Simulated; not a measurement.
Correlation energies from several functionals, in hartree. Species: U12+ [Hg]; Fr+ [Rn]. Method: non-relativistic Kohn-Sham, PBE, spin-polarised, spherical densities, point nucleus; computed with a radial shooting solver on a logarithmic mesh with Libxc functionals. Every spin shell is full or empty, so the densities are truly spherical. Functionals are evaluated on that one density, not self-consistently.

PW92: U12+ -8.9864; Fr+ -9.0607
VWN5: U12+ -9.0216; Fr+ -9.0965
Wigner: U12+ -4.3927; Fr+ -4.6569
Chachiyo: U12+ -8.9023; Fr+ -8.9643
LYP: U12+ -4.5475; Fr+ -4.6951
P86: U12+ -5.8866; Fr+ -6.0242
PW91: U12+ -5.6259; Fr+ -5.7486
OP (B88): U12+ -4.4842; Fr+ -4.6090
TPSS: U12+ -5.2217; Fr+ -5.3592
revTPSS: U12+ -5.2556; Fr+ -5.4037
SCAN: U12+ -5.2404; Fr+ -5.3820
r2SCAN: U12+ -5.2552; Fr+ -5.4028

Cost: of two timed runs behind this, the shorter needed 0.42 s of wall time and the longer 0.45 s, on one thread (processor not recorded).
